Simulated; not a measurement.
I III, configuration [Kr] 4d10 5s2 5p2 6s1 (not the ground configuration).

Method: Dirac Kohn-Sham, RPBE, spin-unpolarised, spherical densities, point nucleus; open shells fill j = l - 1/2 first; computed with a radial shooting solver on a logarithmic mesh with Libxc functionals.

Energy parts (hartree):
part                        energy
total                  -7117.78053
kinetic                 7545.19104
electron-nucleus      -17253.45629
Hartree                 2771.61319
exchange-correlation    -181.12846

Orbitals (lengths in bohr, moments of r in powers of bohr; r(max) is where P^2 peaks; r(90%) holds 90 % of the orbital's charge):
[
 {"orbital": "1s1/2", "occ.": "2", "eigenvalue (hartree)": "-1212.279", "r(max)": "0.01753", "r(90%)": "0.0490", "<r>": "0.02722", "<r^2>": "0.001004", "small-component weight": "3.81e-02"},
 {"orbital": "2s1/2", "occ.": "2", "eigenvalue (hartree)": "-188.0166", "r(max)": "0.09924", "r(90%)": "0.181", "<r>": "0.1167", "<r^2>": "0.01613", "small-component weight": "8.15e-03"},
 {"orbital": "2p1/2", "occ.": "2", "eigenvalue (hartree)": "-176.4368", "r(max)": "0.07614", "r(90%)": "0.162", "<r>": "0.09847", "<r^2>": "0.01193", "small-component weight": "8.17e-03"},
 {"orbital": "2p3/2", "occ.": "4", "eigenvalue (hartree)": "-165.4593", "r(max)": "0.08093", "r(90%)": "0.169", "<r>": "0.1042", "<r^2>": "0.01322", "small-component weight": "7.76e-03"},
 {"orbital": "3s1/2", "occ.": "2", "eigenvalue (hartree)": "-38.68373", "r(max)": "0.2858", "r(90%)": "0.461", "<r>": "0.3137", "<r^2>": "0.1126", "small-component weight": "2.41e-03"},
 {"orbital": "3p1/2", "occ.": "2", "eigenvalue (hartree)": "-33.90069", "r(max)": "0.2723", "r(90%)": "0.457", "<r>": "0.3040", "<r^2>": "0.1074", "small-component weight": "2.36e-03"},
 {"orbital": "3p3/2", "occ.": "4", "eigenvalue (hartree)": "-31.83436", "r(max)": "0.2829", "r(90%)": "0.473", "<r>": "0.3155", "<r^2>": "0.1155", "small-component weight": "2.24e-03"},
 {"orbital": "3d3/2", "occ.": "4", "eigenvalue (hartree)": "-23.41960", "r(max)": "0.2300", "r(90%)": "0.450", "<r>": "0.2864", "<r^2>": "0.09718", "small-component weight": "2.12e-03"},
 {"orbital": "3d5/2", "occ.": "6", "eigenvalue (hartree)": "-22.98512", "r(max)": "0.2331", "r(90%)": "0.455", "<r>": "0.2901", "<r^2>": "0.09953", "small-component weight": "2.09e-03"},
 {"orbital": "4s1/2", "occ.": "2", "eigenvalue (hartree)": "-7.54271", "r(max)": "0.6809", "r(90%)": "1.07", "<r>": "0.7398", "<r^2>": "0.6183", "small-component weight": "6.89e-04"},
 {"orbital": "4p1/2", "occ.": "2", "eigenvalue (hartree)": "-5.87382", "r(max)": "0.6989", "r(90%)": "1.13", "<r>": "0.7724", "<r^2>": "0.6798", "small-component weight": "6.27e-04"},
 {"orbital": "4p3/2", "occ.": "4", "eigenvalue (hartree)": "-5.47182", "r(max)": "0.7230", "r(90%)": "1.17", "<r>": "0.8003", "<r^2>": "0.7297", "small-component weight": "5.92e-04"},
 {"orbital": "4d3/2", "occ.": "4", "eigenvalue (hartree)": "-2.78887", "r(max)": "0.7731", "r(90%)": "1.39", "<r>": "0.9102", "<r^2>": "0.9680", "small-component weight": "4.51e-04"},
 {"orbital": "4d5/2", "occ.": "6", "eigenvalue (hartree)": "-2.72555", "r(max)": "0.7816", "r(90%)": "1.40", "<r>": "0.9212", "<r^2>": "0.9916", "small-component weight": "4.42e-04"},
 {"orbital": "5s1/2", "occ.": "2", "eigenvalue (hartree)": "-1.44505", "r(max)": "1.658", "r(90%)": "2.65", "<r>": "1.844", "<r^2>": "3.815", "small-component weight": "1.34e-04"},
 {"orbital": "5p1/2", "occ.": "2", "eigenvalue (hartree)": "-1.04135", "r(max)": "1.852", "r(90%)": "3.05", "<r>": "2.099", "<r^2>": "4.973", "small-component weight": "1.04e-04"},
 {"orbital": "5p3/2", "occ.": "0", "eigenvalue (hartree)": "-0.99020", "r(max)": "1.919", "r(90%)": "3.16", "<r>": "2.174", "<r^2>": "5.334", "small-component weight": "9.77e-05"},
 {"orbital": "5d3/2", "occ.": "0", "eigenvalue (hartree)": "-0.48100", "r(max)": "2.650", "r(90%)": "4.71", "<r>": "3.153", "<r^2>": "11.36", "small-component weight": "4.84e-05"},
 {"orbital": "5d5/2", "occ.": "0", "eigenvalue (hartree)": "-0.47621", "r(max)": "2.680", "r(90%)": "4.75", "<r>": "3.184", "<r^2>": "11.59", "small-component weight": "4.77e-05"},
 {"orbital": "6s1/2", "occ.": "1", "eigenvalue (hartree)": "-0.46437", "r(max)": "3.986", "r(90%)": "6.01", "<r>": "4.252", "<r^2>": "20.11", "small-component weight": "3.17e-05"},
 {"orbital": "6p1/2", "occ.": "0", "eigenvalue (hartree)": "-0.36265", "r(max)": "4.576", "r(90%)": "6.96", "<r>": "4.919", "<r^2>": "26.95", "small-component weight": "2.50e-05"},
 {"orbital": "6p3/2", "occ.": "0", "eigenvalue (hartree)": "-0.35237", "r(max)": "4.698", "r(90%)": "7.13", "<r>": "5.041", "<r^2>": "28.29", "small-component weight": "2.42e-05"}
]

The highest occupied level is 6s1/2 at -12.636 eV. The configuration is held as typed, so some empty levels lie below it. The density falls to 0.001 e/bohr^3 at r = 4.78 bohr. Summed over all electrons, <r^2> = 55.02 bohr^2, which gives a Langevin (diamagnetic) susceptibility term of -43.6 x 10^-6 cm^3/mol.

Cost: the run behind this took 0.17 s of wall time on one thread of Intel Xeon Platinum 8488C. The host was shared with other jobs, which can slow a run.
